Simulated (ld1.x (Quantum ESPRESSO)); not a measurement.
Transferability test, TM potential for Eu (Z = 63)

```
Element                 : Eu (Z = 63)
Generator               : ld1.x (Quantum ESPRESSO) 7.5
Type                    : norm-conserving Troullier–Martins (Kleinman–Bylander form)
Functional              : PBE
Relativity              : scalar-relativistic
Frozen core             : [Kr] 4d10 4f6
Valence charge          : 11
Reference configuration : 5s2 5p6 5d1 6s2 6p0
Partial waves           : 5s (bound): rc 1.85 bohr; 5d (bound): rc 3.10 bohr; 5p (bound): rc 1.60 bohr
Local potential         : the p channel
Core correction         : Bessel-smoothed model core, default radius (core density twice the valence density)
```

Occupied shells without a wave of their own: 6s. They enter only through the test configuration that unscreens the potential, and ld1.x also counts them in the model core charge.

Energies are relative to the spin-unpolarised reference configuration 5s2 5p6 5d1 6s2 6p0; without spin polarisation the order of configurations can differ from experiment. Not all tests gave a result: 1 of 7 tests not solved or not reliable. Left out of the table: 5s2 5p6 5d1 6s1 6p1 (solver errors, printed error -4.0 eV).

ld1.x takes every shell without a wave as core, so the model core holds the 6s electrons as well and exchange and correlation see them twice. This cancels in the reference configuration, but the file is broken for other ones, and its errors say nothing about a proper core correction.

| valence configuration | charge | ΔE all-electron (eV) | error AE − PS (meV) |
| --- | --- | --- | --- |
| 5s2 5p6 5d1 6s1 6p0 | +1 | 6.549 | -423 |
| 5s2 5p6 5d1 6s0 6p0 | +2 | 18.484 | -1324 |
| 5s2 5p6 5d0 6s0 6p0 | +3 | 38.261 | -2018 |
| 5s1 5p6 5d1 6s2 6p0 | +1 | 53.734 | -314 |
| 5s2 5p5 5d1 6s2 6p0 | +1 | 31.610 | -161 |
| 5s2 5p6 5d2 6s1 6p0 | 0 | 1.607 | -212 |

Levels in the configuration 5s2 5p6 5d1 6s0 6p0:

| level | all-electron (eV) | pseudo (eV) |
| --- | --- | --- |
| 5s | -61.848 | -62.624 |
| 5p | -40.200 | -40.883 |
| 5d | -15.165 | -15.788 |

These tests converged, but a pseudo level misses the all-electron one widely, so the file describes the atom poorly there or has found another state: 5s2 5p6 5d1 6s1 6p0: empty 6p by 4.0 eV; 5s2 5p6 5d1 6s0 6p0: empty 6p by 7.4 eV; 5s2 5p6 5d0 6s0 6p0: empty 6p by 11.2 eV.

Time and hardware: the calculation behind this took 2.2 s on one thread (processor not recorded).
